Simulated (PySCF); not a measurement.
SMILES CC(O)=[OH+] (C2H5O2 (cation, charge +1)) (B3LYP/def2-SVP optimised geometry):

```
9

C      0.775    -0.805     0.013
C      0.059     0.489     0.000
O     -1.216     0.489     0.000
O      0.639     1.636    -0.003
H      1.336    -0.895     0.961
H      0.064    -1.636    -0.072
H      1.504    -0.839    -0.814
H     -1.616     1.386     0.000
H      1.616     1.606    -0.004
```

Method: B3LYP/def2-TZVP in PySCF 2.14.0.

Task: What are the frontier orbital energies?

Result: HOMO-2 -17.13 eV, HOMO-1 -16.97 eV, HOMO -16.82 eV, LUMO -7.64 eV, LUMO+1 -5.23 eV.

On the same geometry PBE/def2-TZVP (PySCF) gives HOMO-2 -15.79 eV, HOMO-1 -15.55 eV, HOMO -15.41 eV, LUMO -8.47 eV, LUMO+1 -5.75 eV.

Meta-Löwdin charges at B3LYP/def2-TZVP: C1 -0.37, C2 0.62, O3 -0.30, O4 -0.33, H5 0.19, H6 0.19, H7 0.18, H8 0.41, H9 0.41.
